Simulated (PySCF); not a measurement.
H2BO3, charge -1, singlet, at a GFN2-xTB geometry (a state made from the parent by changing its charge) (in this run its highest filled SCF level lies above zero, so its values depend strongly on the basis, on diffuse functions most of all). Base run: B3LYP/cc-pVDZ in PySCF.

Here is a job for PySCF.
```python
from pyscf import gto, scf, dft, solvent

mol = gto.Mole()
mol.atom = '''
    O     1.39719664   -0.49191128    0.00502636
    B     0.21035898   -0.07406112    0.00075676
    O    -0.98571404   -0.94172050   -0.01182380
    O    -0.17838640    1.35156556    0.00763599
    H    -1.78424660   -0.41233325    0.00450589
    H    -1.13231782    1.43916864   -0.01499811
'''
mol.basis = 'cc-pvdz'
mol.charge = -1
mol.verbose = 4
mol.build()

mf = dft.RKS(mol)
mf.xc = 'b3lyp'
mf.kernel()
```

Variants of this job, named by their change:

| change | ΔE vs base (kcal/mol) | HOMO-LUMO gap (eV) |
|---|---|---|
| base | 0.000 | 5.43 |
| model = IEF-PCM; solvent = 2-propanol; r_probe = 0.5 | -55.99 | 6.43 |
| model = IEF-PCM; solvent = 2-propanol; lebedev_order = 11 | -69.8 | 7.18 |
| model = COSMO; solvent = 2-propanol | -69.3 | 7.22 |
| model = IEF-PCM; solvent = chloroform | -57.62 | 6.78 |
| model = IEF-PCM; solvent = 2-propanol; vdw_scale = 1.1 | -77.2 | 7.60 |
| model = IEF-PCM; solvent = 2-propanol | -70.8 | 7.23 |
| model = C-PCM; solvent = 2-propanol | ___ | ___ |
| model = IEF-PCM; solvent = dichloromethane | -65.8 | 7.05 |
| model = ddCOSMO; solvent = 2-propanol | ___ | ___ |
| model = IEF-PCM; solvent = 2-propanol; vdw_scale = 1.4 | ___ | ___ |
| model = IEF-PCM; solvent = water | -74.2 | 7.36 |

Q: What belongs in the gaps?

A: 
- model = C-PCM; solvent = 2-propanol, ΔE vs base (kcal/mol): -71.2
- model = C-PCM; solvent = 2-propanol, HOMO-LUMO gap (eV): 7.28
- model = ddCOSMO; solvent = 2-propanol, ΔE vs base (kcal/mol): -68.2
- model = ddCOSMO; solvent = 2-propanol, HOMO-LUMO gap (eV): 7.10
- model = IEF-PCM; solvent = 2-propanol; vdw_scale = 1.4, ΔE vs base (kcal/mol): -60.39
- model = IEF-PCM; solvent = 2-propanol; vdw_scale = 1.4, HOMO-LUMO gap (eV): 6.67

The base is the gas phase, so ΔE is the electrostatic part of solvation at a fixed geometry, without cavity and dispersion terms.

The gas-phase anion may not be bound at this level, which the solvent then changes.
